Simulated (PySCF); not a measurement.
H₂BO₂, charge +1, singlet, at a GFN2-xTB geometry (a state made from the parent by changing its charge). Base run: B3LYP/def2-SVP (PySCF).

The PySCF input:
```python
from pyscf import gto, scf, dft, solvent

mol = gto.M(
    atom='''
O     1.147163    0.089377   -0.415317
B    -0.000000    0.000000    0.000000
O    -1.147163   -0.089377    0.415317
H     2.036317    0.176724   -0.753931
H    -2.036317   -0.176724    0.753931
''',
    basis='def2-svp',
    charge=1,
    spin=0,
    verbose=4,
)

mf = dft.RKS(mol)
mf.xc = 'b3lyp'
mf.kernel()
```

The base run was repeated with changes; each row names its change, and settings that it needs were set with it.

```tsv
change	ΔE vs base (kJ/mol)	HOMO-LUMO gap (eV)
base	0.00	11.47
model = IEF-PCM; solvent = 2-propanol	-269.5	11.38
model = IEF-PCM; solvent = methanol	-275.6	11.38
model = SS(V)PE; solvent = acetonitrile	-265.2	11.39
model = IEF-PCM; solvent = acetonitrile; vdw_scale = 1.0	-327.6	11.25
model = ddCOSMO; solvent = acetonitrile	-256.1	11.38
model = IEF-PCM; solvent = acetonitrile	-276.4	11.38
model = C-PCM; solvent = acetonitrile	-276.4	11.38
model = IEF-PCM; solvent = acetonitrile; vdw_scale = 1.4	-242.5	11.44
model = IEF-PCM; solvent = acetonitrile; lebedev_order = 41	-276.5	11.38
model = IEF-PCM; solvent = acetonitrile; vdw_scale = 1.1	-298.7	11.32
model = IEF-PCM; solvent = acetonitrile; lebedev_order = 11	-274.7	11.37
```

The base is the gas phase, so ΔE is the electrostatic part of solvation at a fixed geometry, without cavity and dispersion terms.
